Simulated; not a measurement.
trans-[VBr2(NCMe)4]2+ (C₈H₁₂Br₂N₄V²⁺). The state is a doublet with charge 2. Geometry r2SCAN-D4/def2-SVP, basis def2-TZVP.

| run | HOMO (eV) | LUMO (eV) |
| --- | --- | --- |
| A | -13.38 | -12.08 |
| B | -13.62 | -12.14 |
| C | -14.61 | -11.33 |
| D | -12.74 | -11.92 |

Single mean-field runs in def2-TZVP are fitted with def2-universal-jkfit.

HOMO and LUMO are taken over both spins.

Task: The runs used B97M-V, PBE, PBE0, r2SCAN. Estimate which is which.

Result: A r2SCAN (0 % exact exchange); B B97M-V (0 % exact exchange); C PBE0 (25 % exact exchange); D PBE (0 % exact exchange). Exact exchange lowers occupied and raises empty levels; among semilocal functionals meta-GGAs tend to open the gap a little, and such runs are hard to tell apart. The gap grows from 0.82 eV (PBE) to 3.27 eV (PBE0).

Time and hardware: 4 timed runs behind this (inputs of 27 atoms) needed 9 to 16 s of wall time each, on one NVIDIA H100 GPU, with 2 threads of AMD EPYC 7R13. The hosts and some GPUs were shared, and the program was a development build.
